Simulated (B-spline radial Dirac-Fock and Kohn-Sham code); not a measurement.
The computed values come from a radial finite-basis atomic code: Dirac-Fock energy differences between relaxed states, corrected for Breit and QED terms. K edges are those of the screened (neutral excited atom) model, which lie within a few eV to tens of eV of tabulated edges.

An X-ray tube with a radon target emits Kα1 at 83780.4 eV and Kβ1 at 94854.8 eV. K edges of lighter neighbours: Tl 85525.6 eV, Pb 87999.0 eV, Bi 90521.1 eV, Po 93092.3 eV, At 95715.4 eV.

Q: Which of these can serve as a Kβ filter, and which fluoresce under Kα1?

A: A Kβ filter needs its edge between the two lines: Tl, Pb, Bi, Po. Kα1 excites none of their K shells.
